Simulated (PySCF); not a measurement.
IK, singlet, geometry from GFN2-xTB (such geometries of metal compounds can be far from the true shape) (core potentials on I).

Input for PySCF:
```python
from pyscf import gto, scf, dft

mol = gto.M(
    atom='''
K    -0.00000000   -0.00000000   -2.32381628
I     0.00000000    0.00000000    0.83306621
''',
    basis='def2-tzvp',
    ecp={'I': 'def2-tzvp'},
    verbose=4,
)

mf = dft.RKS(mol)
mf.xc = 'b3lyp'
mf = mf.density_fit(auxbasis='def2-universal-jkfit')
mf.kernel()
```

Question: What does this run give for the nuclear repulsion energy, total energy, HOMO energy, dipole moment, HOMO-LUMO gap?

Answer: 
```yaml
nuclear_repulsion_energy: 79.6226 Eh
total_energy: -24431.0837 eV
HOMO energy: -5.18 eV
dipole_moment: 11.32 D
HOMO-LUMO gap: 3.32 eV
```
